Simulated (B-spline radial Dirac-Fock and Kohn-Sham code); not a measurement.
**The N7 (4f7/2) level from Re to Ra**

Model: Dirac-Fock (average of configuration) total-energy differences with a finite nucleus, the Breit interaction including its frequency dependence, and self-energy and vacuum-polarisation corrections. Program: a B-spline atomic structure program. Free neutral atoms, energies in eV. The model has no electron correlation. Relaxation, Breit and QED are contributions to the binding energy. "Screened" places the removed electron in the lowest shell with room, a model of an edge from the Fermi level; tabulated edges (Elam, Ravel and Sieber 2002) are for the standard state, and for monatomic gases they compare with the unscreened value. A dash: no value, or a hole state left out as unreliable.

```
 Z  element  binding  relaxation  Breit   QED  screened  tabulated edge
75       Re    48.62       -11.0   0.23  0.05     38.82            40.5
76       Os    58.95       -11.4   0.24  0.05     48.07            50.7
77       Ir    69.76       -11.7   0.26  0.06     57.78            60.8
78       Pt    77.27       -12.5   0.27  0.05     66.96            71.2
79       Au    88.79       -12.8   0.28  0.06     80.43            83.9
80       Hg    104.9       -12.8   0.30  0.07     99.93            99.9
81       Tl    123.8       -13.1   0.32  0.08     117.7           117.8
82       Pb    143.4       -13.2   0.34  0.08     136.1           136.9
83       Bi    163.8       -13.4   0.35  0.09     155.3             157
84       Po    185.0       -13.5   0.37  0.10     175.2             184
85       At    206.9       -13.7   0.38  0.11     195.8             210
86       Rn    229.6       -13.9   0.40  0.11     226.0             238
87       Fr    257.8       -14.1   0.41  0.13     253.5             268
88       Ra    286.9       -14.3   0.41  0.14     283.4             299
```

Task: With what power of Z do the binding energy and the Breit term grow over this range?

Result: Between the end points the binding energy grows as Z^11.10 and the Breit term as Z^3.77.

Values without a named source are computed, but for edge energies of neutral atoms, which are taken from tables.
